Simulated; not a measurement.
Isomers of C3H6CuNO (singlet), relaxed with r2SCAN-D4/def2-SVP; total energies from the program at PBE-QIDH/def2-TZVP.

```
isomer               description  energy (Eh)
     A  Cu(CNMe)(OMe) (C₃H₆CuNO)  -1887.65231
     B  Cu(NCMe)(OMe) (C3H6CuNO)  -1887.67087
```

Correlated methods freeze 14 core orbitals.

A: The test of the restricted singlet for broken spin symmetry was undecided. B: The test of the restricted singlet for broken spin symmetry was undecided.

Q: Work out the relative energies (1 Eh = 2625.5 kJ/mol) and the Boltzmann populations at 800 K from electronic energies alone (R = 8.314 J/mol/K).

A: ΔE: A 48.7, B 0.0 kJ/mol. RT = 6.65 kJ/mol. Factors exp(−ΔE/RT): A 0.00066, B 1; sum 1.001. Populations: A 0.1 %, B 99.9 %. Zero-point energy, vibrational entropy and symmetry numbers are left out and can shift these; an error of 4 kJ/mol changes a ratio by a factor of 1.8. Over the other density-functional and correlated levels in def2 sets, the gap between B and A ranges from 40 to 53 kJ/mol.

Cost: of two timed runs behind this (inputs of 12 atoms), the shorter took 4.3 s of wall time and the longer 4.4 s, on 4 threads of AMD EPYC 9R14. Launch command: `dft run in.yaml --threads 4 --pin off --events-out ev --progress --plain --max-ram 8704MiB`. The hosts were shared, and the program was a development build.
